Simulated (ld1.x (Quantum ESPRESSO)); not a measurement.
Pseudopotential generation for As (Z = 33): ultrasoft, PBE, scalar-relativistic.

ld1.x (Quantum ESPRESSO) 7.5 input, shortened:

```
&input
   title='As', zed=33., rel=1, dft='PBE', iswitch=3,
   config='[Ar] 3d10 4s2 4p3 4d-2'
 /
 &inputp
   pseudotype=3, tm=.true., lloc=-1, rcloc=1.40,
   nlcc=.true.,
   which_augfun='PSQ', rmatch_augfun=0.95
 /
6
4S  1  0   2.00   0.00  1.35  1.55  0.0
4S  1  0   0.00   2.80  1.35  1.55  0.0
4P  2  1   3.00   0.00  1.50  1.70  0.0
4P  2  1   0.00   0.25  1.50  1.70  0.0
4D  3  2  -2.00   0.50  1.00  1.40  0.0
4D  3  2  -2.00   2.10  1.00  1.40  0.0
 &test
   configts(1)='4s2 4p3'
 /
```

All-electron outer shells of the reference configuration (PBE, scalar-relativistic, ld1.x):

| shell | level (eV) | outermost node (bohr) | outermost maximum (bohr) |
| --- | --- | --- | --- |
| 3p | -133.68 | 0.22 | 0.52 |
| 3d | -40.65 | – | 0.47 |
| 4s | -14.49 | 0.73 | 1.61 |
| 4p | -5.19 | 0.78 | 2.00 |

Q: Does this generation succeed?

A: No. ld1.x (Quantum ESPRESSO) 7.5 stopped with "chargeps: negative rho": the spherical valence density built from the smooth waves and the augmentation charge turned negative at some radius.

The run behind this lasted 0.76 s of wall time on one thread (processor not recorded).
